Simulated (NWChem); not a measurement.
Molecule: CH₇AlO₂; SMILES of its parts CO.[OH][AlH2]

```xyz
11

Al    -0.6307    -0.8946    -0.0106
H     -1.2341    -1.3078    -1.4353
H     -1.5364    -1.0607     1.3010
O      1.0949    -1.0468     0.1659
H      1.6113    -1.6102    -0.4119
C      0.5478     1.9124    -0.0609
O     -0.6248     1.0996     0.0094
H      0.4297     2.6825    -0.8371
H      1.3685     1.2263    -0.3017
H      0.7506     2.3792     0.9138
H     -1.3370     1.5250     0.5006
```
Atoms are numbered in this order, from 1.

Level: PBE0/def2-SVP (NWChem), optimised geometry, unscaled harmonic frequencies. 

```json
[
 {"frequency (cm⁻¹)": "51", "IR intensity (km/mol)": "7.0"},
 {"frequency (cm⁻¹)": "113", "IR intensity (km/mol)": "27.1"},
 {"frequency (cm⁻¹)": "167", "IR intensity (km/mol)": "30.1"},
 {"frequency (cm⁻¹)": "240", "IR intensity (km/mol)": "17.5"},
 {"frequency (cm⁻¹)": "269", "IR intensity (km/mol)": "101.2"},
 {"frequency (cm⁻¹)": "327", "IR intensity (km/mol)": "14.1"},
 {"frequency (cm⁻¹)": "401", "IR intensity (km/mol)": "40.5"},
 {"frequency (cm⁻¹)": "474", "IR intensity (km/mol)": "50.0"},
 {"frequency (cm⁻¹)": "548", "IR intensity (km/mol)": "119.0"},
 {"frequency (cm⁻¹)": "655", "IR intensity (km/mol)": "219.5"},
 {"frequency (cm⁻¹)": "731", "IR intensity (km/mol)": "263.3"},
 {"frequency (cm⁻¹)": "775", "IR intensity (km/mol)": "196.5"},
 {"frequency (cm⁻¹)": "827", "IR intensity (km/mol)": "230.4"},
 {"frequency (cm⁻¹)": "1071", "IR intensity (km/mol)": "36.6"},
 {"frequency (cm⁻¹)": "1115", "IR intensity (km/mol)": "125.3"},
 {"frequency (cm⁻¹)": "1178", "IR intensity (km/mol)": "0.4"},
 {"frequency (cm⁻¹)": "1354", "IR intensity (km/mol)": "45.6"},
 {"frequency (cm⁻¹)": "1446", "IR intensity (km/mol)": "1.7"},
 {"frequency (cm⁻¹)": "1482", "IR intensity (km/mol)": "6.9"},
 {"frequency (cm⁻¹)": "1484", "IR intensity (km/mol)": "7.9"},
 {"frequency (cm⁻¹)": "1873", "IR intensity (km/mol)": "380.3"},
 {"frequency (cm⁻¹)": "1890", "IR intensity (km/mol)": "134.8"},
 {"frequency (cm⁻¹)": "3068", "IR intensity (km/mol)": "42.1"},
 {"frequency (cm⁻¹)": "3174", "IR intensity (km/mol)": "14.7"},
 {"frequency (cm⁻¹)": "3213", "IR intensity (km/mol)": "2.7"},
 {"frequency (cm⁻¹)": "3885", "IR intensity (km/mol)": "125.8"},
 {"frequency (cm⁻¹)": "3983", "IR intensity (km/mol)": "72.7"}
]
```

```json
{
  "zero_point_energy": "51.1 kcal/mol",
  "thermal correction to the enthalpy at 298.15 K (with zero-point energy)": "56.5 kcal/mol",
  "heat capacity Cv": "25.0 cal/(mol K)",
  "entropy at 298.15 K and 1 atm (symmetry number 1)": "83.2 cal/(mol K)",
  "dipole_moment": "4.28 D"
}
```

Rigid rotor and harmonic oscillator; modes under 100 cm⁻¹ make the entropy uncertain.
